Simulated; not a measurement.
Reactions of `FC1(F)C[SiH]1[SiH3]`.

Computed with an electronic-structure code on PBE0-D4/def2-TZVP structures; ΔE is electronic, products minus reactants. CCSD(T)/CBS is the MP2 limit (def2-TZVPP, def2-QZVPP) plus CCSD(T) − MP2 in def2-TZVPP, frozen cores. This one scheme is used for every species. Elements past krypton have def2 core potentials. For Ga, Sn outer-core shells are correlated without core-valence functions, which leaves a few kJ/mol of doubt a bond. Scalar relativity is left out up to krypton. Each species was taken in one conformer, which may not be the lowest.

```json
{"reaction": "`FC1(F)C[SiH]1[SiH3]` + `[SiH3][AlH][SH]` → `[SiH3][AlH][S][SiH3]` + `FC1(F)C[SiH2]1`", "CCSD(T)/CBS(def2) (eV)": "?"}
{"reaction": "`FC1(F)C[SiH]1[SiH3]` + `O[SiH]1[SiH2][SiH2]1` → `O[Si]1([SiH3])[SiH2][SiH2]1` + `FC1(F)C[SiH2]1`", "CCSD(T)/CBS(def2) (eV)": "-0.06"}
{"reaction": "`FC1(F)C[SiH]1[SiH3]` + `[AlH2][SH]` → `[AlH2][S][SiH3]` + `FC1(F)C[SiH2]1`", "CCSD(T)/CBS(def2) (eV)": "?"}
{"reaction": "`FC1(F)C[SiH]1[SiH3]` + `[OH][Sn][Cl]` → `[SiH3][O][Sn][Cl]` + `FC1(F)C[SiH2]1`", "CCSD(T)/CBS(def2) (eV)": "-1.03"}
{"reaction": "`FC1(F)C[SiH]1[SiH3]` + `[SiH3]OBCl` → `[SiH3][SiH2]OBCl` + `FC1(F)C[SiH2]1`", "CCSD(T)/CBS(def2) (eV)": "0.21"}
{"reaction": "`FC1(F)C[SiH]1[SiH3]` + `[OH][Ga]([OH])[OH]` → `[OH][Ga]([OH])[O][SiH3]` + `FC1(F)C[SiH2]1`", "CCSD(T)/CBS(def2) (eV)": "-0.89"}
```

Q: Fill in the missing values. (An estimate is asked.)

A: Computed: `FC1(F)C[SiH]1[SiH3]` + `[SiH3][AlH][SH]` → `[SiH3][AlH][S][SiH3]` + `FC1(F)C[SiH2]1`: -0.52 eV; `FC1(F)C[SiH]1[SiH3]` + `[AlH2][SH]` → `[AlH2][S][SiH3]` + `FC1(F)C[SiH2]1`: -0.50 eV.

Largest T1 diagnostic: 0.017, for `[OH][Sn][Cl]`.

Wall-clock times of runs on species here (4 to 13 atoms): PBE0-D4/def2-TZVPP single point (14 runs), 0.75 to 5.5 s each on 2 to 4 threads, plus one NVIDIA H100 GPU for one of the runs; PBE0-D4/def2-TZVP vibrational analysis (10 runs), 16 s to 3.5 min each on 2 to 4 threads. They ran on various AMD EPYC, Arm Neoverse and Intel Xeon processors (where recorded). Some hosts and some GPUs were shared with other jobs. The program was a development build.
